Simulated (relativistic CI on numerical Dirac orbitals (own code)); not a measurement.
**Slater and spin-orbit integrals, Cf XCVIII**

Method of calculation: Dirac equation for one electron, model QED (radiative potential, 1s self-energy scaled to tabulated hydrogen-like ionisation energies) (own radial code, finite nucleus).

Slater integrals F^k, G^k are unscaled and averaged over j, outside the closed core (none); ζ comes from projecting the Hamiltonian with its Breit term on Σ l·s of the shell.

- 2p: ζ(2p) = 3.3489e+07 cm⁻¹; <r>(2p) = 0.04493, <r^2>(2p) = 0.002504 (bohr units).
- 3p: ζ(3p) = 9.9904e+06 cm⁻¹; <r>(3p) = 0.1152, <r^2>(3p) = 0.01555 (bohr units).
- 3d: ζ(3d) = 1.4608e+06 cm⁻¹; <r>(3d) = 0.1026, <r^2>(3d) = 0.01211 (bohr units).

Averages of the first 10 configurations, taken without configuration mixing, which lowers the lowest level and can move excited configurations by several eV; other configurations of the list can lie among them:

| Configuration | Parity | States | Average energy above the lowest level (eV) |
| --- | --- | --- | --- |
| 1s | even | 2 | 0 |
| 2s | even | 2 | 113242 |
| 2p | odd | 6 | 117280 |
| 3s | even | 2 | 136120 |
| 3p | odd | 6 | 137326 |
| 3d | even | 10 | 138213 |
| 4s | even | 2 | 143851 |
| 4p | odd | 6 | 144352 |
| 4d | even | 10 | 144724 |
| 4f | odd | 14 | 144852 |

Run time: a run of the calculation behind this took 1.4 s (wall time) on one thread (processor not recorded).
